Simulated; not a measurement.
Reactions of C$_{2}$H$_{5}$FOSe (`C[Se]C(O)F`).

Gas-phase electronic energies from the program, PBE0-D4/def2-TZVP geometries. CBS: MP2 limit from def2 TZ/QZ plus the TZ coupled-cluster correction, frozen cores. This one scheme is used for every species. DFT in def2-TZVPP. def2 core potentials past Kr. For As, Ga, Ge, Se, Te outer-core shells are correlated without core-valence functions, which leaves a few kJ/mol of doubt a bond. Scalar relativity is left out up to krypton. One conformer a species, not always the lowest.

| reaction | PBE-D4 (kJ/mol) | B2PLYP (kJ/mol) | ωB97M-V (kJ/mol) | CCSD(T)/CBS(def2) (kJ/mol) |
| --- | --- | --- | --- | --- |
| `C[Se]C(O)F` + CH₃NH₂ → `CNC(O)F` + `C[SeH]` | -24 | -30 | -32 | -28 |
| `C[Se]C(O)F` + `[OH][GeH3]` → `OC(F)[O][GeH3]` + `C[SeH]` | -29 | -35 | -38 | -31 |
| `C[Se]C(O)F` + `CB[TeH]` → `CB[Te]C` + `OC(F)[SeH]` | -17 | -14 | -12 | -18 |
| `C[Se]C(O)F` + `[GaH3]` → `C[Se][GaH2]` + `OCF` | -159 | -165 | -156 | -167 |
| `C[Se]C(O)F` + H₂ → `C[SeH]` + `OCF` | -56 | -70 | -63 | -63 |
| `C[Se]C(O)F` + `[Cl][GaH2]` → `C[Se][GaH][Cl]` + `OCF` | -152 | -158 | -150 | -160 |
| `C[Se]C(O)F` + `COCN` → `CNCOC` + `OC(F)[SeH]` | 19 | 22 | 21 | 23 |
| `C[Se]C(O)F` + `[AsH3]` → `C[Se][AsH2]` + `OCF` | -78 | -82 | -75 | -79 |

Largest T1 diagnostic: 0.013, for `CB[TeH]`.

Wall-clock times of runs on species here: PBE0-D4/def2-TZVP vibrational analysis (14 runs), 0.15 s to 5.5 min each. They ran on 2 to 4 threads of various AMD EPYC, Arm Neoverse and Intel Xeon processors (where recorded), plus one NVIDIA H100 GPU for one of the runs. Some shared hosts and GPUs; development build.
